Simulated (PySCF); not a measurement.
Caution: the highest occupied level lies above zero, so the state may not be bound.

Delta-SCF ions had no search for a lower state. 

Cartesian coordinates (Å):
SMILES: [CH2-]C#N
```xyz
5

C     -0.5905     0.0279    -0.0990
C      0.7983     0.0035    -0.1372
N      1.9895    -0.0027    -0.1059
H     -1.0825     0.8604    -0.6135
H     -1.1027    -0.9348    -0.2030
```
Charge -1, spin multiplicity 1.

### Question
Give the HOMO, vertical detachment energy (Delta-SCF) and total energy at the level PBE-D3(BJ)/def2-TZVPD run with PySCF 2.14.0.

### Answer

* **HOMO**: 1.58 eV
* **vertical detachment energy (Delta-SCF)**: 1.63 eV
* **total energy**: -132.0366 Ha
